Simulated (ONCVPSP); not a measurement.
## Pseudopotential generation for Po: ONCV, LDA (Perdew-Wang 92), scalar-relativistic.

* Element: Po
* Generator: ONCVPSP 4.0.1
* Type: optimised norm-conserving Vanderbilt (ONCV)
* Functional: LDA (Perdew-Wang 92)
* Relativity: scalar-relativistic
* Frozen core: [Xe] 4f14 5d10
* Valence charge: 6
* Reference configuration: 6s2 6p4
* Partial waves: 6s: rc 1.75 bohr, ncon 4, nbas 8, qcut 3.4 1/bohr, local; 6p: rc 2.50 bohr, ncon 3, nbas 6, qcut 4 1/bohr, 3 projectors, debl 1.1 Ha
* Local potential: the s channel
* Core correction: Teter function, fcfact 2.25, rcfact 1.4

* Cutoffs needed: 15 Ha and 44 Ha (the cutoffs (Ha) at which the residual kinetic energy of the hardest occupied pseudo-wave falls to 1 and 0.1 mHa per electron)
* Ghost test: no bound ghost flagged; no localised positive-energy state flagged
* Largest excitation error: -137 meV (all-electron minus pseudo) for 6s2 6p1, out of 4 test configurations
* rms error of d²Exc/dni dnj: 9.98 mHa without and 4.46 mHa with the model core

The ONCVPSP run behind this took 4.1 s on one thread (processor not recorded).
